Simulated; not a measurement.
The same substitution along the group B, Al, In.

Gas-phase electronic energies from the program, PBE0-D4/def2-TZVP geometries. CBS: MP2 limit from def2 TZ/QZ plus the TZ coupled-cluster correction, frozen cores. This one scheme is used for every species. Functionals use def2-TZVPP. Elements past krypton have def2 core potentials. For In, Sb outer-core shells are correlated without core-valence functions, which leaves a few kJ/mol of doubt a bond. Each species was taken in one conformer, which may not be the lowest.

```csv
reaction,ωB97M-V (eV),CCSD(T)/CBS(def2) (eV)
`CCOB(F)F` + `[CH3][SbH][OH]` → `CC[O][SbH][CH3]` + `OB(F)F`,0.01,0.00
`CC[O][Al]([F])[F]` + `[CH3][SbH][OH]` → `CC[O][SbH][CH3]` + `[OH][Al]([F])[F]`,-0.06,-0.09
`CC[O][In]([F])[F]` + `[CH3][SbH][OH]` → `CC[O][SbH][CH3]` + `[OH][In]([F])[F]`,-0.05,-0.02
```

Largest T1 diagnostic: 0.018, for `[OH][In]([F])[F]`.

Wall-clock times of runs on species here: PBE0-D4/def2-TZVP vibrational analysis (7 runs), 20 s to 4.2 min each. They ran on 2 to 4 threads of various AMD EPYC, Arm Neoverse and Intel Xeon processors. Shared hosts; development build.
